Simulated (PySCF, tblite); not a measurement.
Isomers of C2H4SSi. Calculated harmonic vibrations of the isolated species, GFN2-xTB (tblite), most abundant isotopes, no scaling. This tight-binding method is rough: wavenumbers can miss measured ones by several per cent, in bad cases by 10 to 20. Modes of hydrogen on silicon and sulfur can be 10 to 20 % off. One conformer each.

Electronic energies: PBE0/pcSseg-1 single points on the GFN2-xTB geometries (PySCF, gas phase).

```
      SMILES  electronic energy, lowest = 0 (kcal/mol)
  C#C[SiH2]S                                      10.9
 [SiH3]C=C=S                                      15.2
C1=CS[SiH2]1                                       0.0
```

How do GFN2-xTB zero-point energies change the relative energies?

```
      SMILES  ZPE (kcal/mol)  of it from modes above 1550 cm⁻¹  electronic (kcal/mol)  with ZPE, lowest = 0 (kcal/mol)  lowest mode (cm⁻¹)  rings
C1=CS[SiH2]1            30.3                              15.5                    0.0                              0.0                 254      1
  C#C[SiH2]S            27.3                              18.1                   10.9                              7.8                  92      0
 [SiH3]C=C=S            27.5                              16.8                   15.2                             12.4                  35      0
```

The zero-point energies span 3.0 kcal/mol, from `C#C[SiH2]S` to `C1=CS[SiH2]1`. The order is unchanged.

And how do the electronic energies of GFN2-xTB itself compare?

`C1=CS[SiH2]1` 0.0; `C#C[SiH2]S` 13.0; `[SiH3]C=C=S` 13.0 kcal/mol, lowest = 0. Against the energies above, taken from the same isomer `C1=CS[SiH2]1`, the largest difference is 2.2 kcal/mol.

Wall-clock times with 8 atoms in the input: PBE0/pcSseg-1 NMR shielding in PySCF (3 runs), 6 to 16 s each. They ran on one thread of various Arm Neoverse and Intel Xeon processors. The hosts were shared with other jobs.
